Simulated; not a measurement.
Input (PBE/def2-TZVP):

Input:
```yaml
crystal:
  periodic: [false, false, false]
  atoms:
    - {symbol: Ga, position_ang: [0.39713029, -0.00459403, 0.42121933]}
    - {symbol: Cl, position_ang: [0.98926004, 0.33117172, -1.65455401]}
    - {symbol: Cl, position_ang: [-1.71343880, -0.32279437, 0.88644818]}
basis:
  gaussian:
    orbitals: def2-TZVP
hamiltonian:
  xc: {name: PBE}
magnetization: {spin_polarized: true, initial_magnetization: 1}
relax: {f_tol: 0.003, max_steps: 100}
```

Output:

```
Functional definition: PBE
integrals: 0.05 GiB planned
880 factors; their error is unknown
mean field: 0.41 GiB planned
mean field evaluation 1: about -77406.1458 eV, gradient 2.6e1 eV
mean field evaluation 2: about -77398.4790 eV, gradient 5.2e1 eV
mean field evaluation 4: about -77408.1735 eV, gradient 1.8e0 eV
mean field evaluation 8: about -77408.1796 eV, gradient 4.4e-2 eV
mean field evaluation 16: about -77408.1796 eV, gradient 8.8e-6 eV
mean field -77408.17958978 eV, -2844.6981307757 hartree, gradient 8.8e-6 eV, S^2 0.752074; 0 other end points of the search recorded, 0 dependent functions left out
the calculation of the forces begins
reference -77408.17962364 eV, -2844.6981320200 hartree; 33, 32 occupied and 89, 90 virtual orbitals, 880 factors
relax step   1: F+E_penalty+E_count = -77408.17958978 eV  Δ(F+E_penalty+E_count) = +0.000e0 eV  max|allowed force component| = 1.873e-2 eV/Å  Δτ_max = 0.0000 Å  (28 SCF iters, accepted)
these checks for a lower state are left out or cut short: starts, cluster_reference, orbital_swaps, neighbouring_geometries, increment
integrals: 0.05 GiB planned
880 factors; their error is unknown
mean field: 0.41 GiB planned
mean field -77408.17984539 eV, -2844.6981401691 hartree, gradient 2.5e-5 eV, S^2 0.752079; 0 other end points of the search recorded, 0 dependent functions left out
the calculation of the forces begins
reference -77408.17987926 eV, -2844.6981414140 hartree; 33, 32 occupied and 89, 90 virtual orbitals, 880 factors
relax step   2: F+E_penalty+E_count = -77408.17984539 eV  Δ(F+E_penalty+E_count) = -2.556e-4 eV  max|allowed force component| = 7.380e-3 eV/Å  Δτ_max = 0.0066 Å  (27 SCF iters, accepted)
these checks for a lower state are left out or cut short: starts, cluster_reference, orbital_swaps, neighbouring_geometries, increment
integrals: 0.05 GiB planned
880 factors; their error is unknown
mean field: 0.41 GiB planned
mean field -77408.17989429 eV, -2844.6981419662 hartree, gradient 2.4e-5 eV, S^2 0.752083; 0 other end points of the search recorded, 0 dependent functions left out
the calculation of the forces begins
reference -77408.17992817 eV, -2844.6981432113 hartree; 33, 32 occupied and 89, 90 virtual orbitals, 880 factors
relax step   3: F+E_penalty+E_count = -77408.17989429 eV  Δ(F+E_penalty+E_count) = -4.890e-5 eV  max|allowed force component| = 1.371e-4 eV/Å  Δτ_max = 0.0044 Å  (28 SCF iters, accepted)
integrals: 0.05 GiB planned
880 factors; their error is unknown
mean field: 0.41 GiB planned
mean field evaluation 32: about -77398.5165 eV, gradient 5.2e1 eV
mean field -77408.17989429 eV, -2844.6981419662 hartree, gradient 2.4e-5 eV, S^2 0.752083; 1 other end points of the search recorded, 0 dependent functions left out
the calculation of the forces begins
reference -77408.17992817 eV, -2844.6981432113 hartree; 33, 32 occupied and 89, 90 virtual orbitals, 880 factors
Total energy: -77408.17992817 eV, -2844.6981432113 hartree
Atom 0 at     0.390326    -0.004515     0.414002 Å, force    -0.000129     0.000001    -0.000137 eV/Å
Atom 1 at     0.999676     0.332830    -1.657540 Å, force     0.000071     0.000001     0.000062 eV/Å
Atom 2 at    -1.717051    -0.324531     0.896651 Å, force     0.000058    -0.000002     0.000075 eV/Å
Dipole moment:     0.230108    -0.002662     0.244066 e Å
```
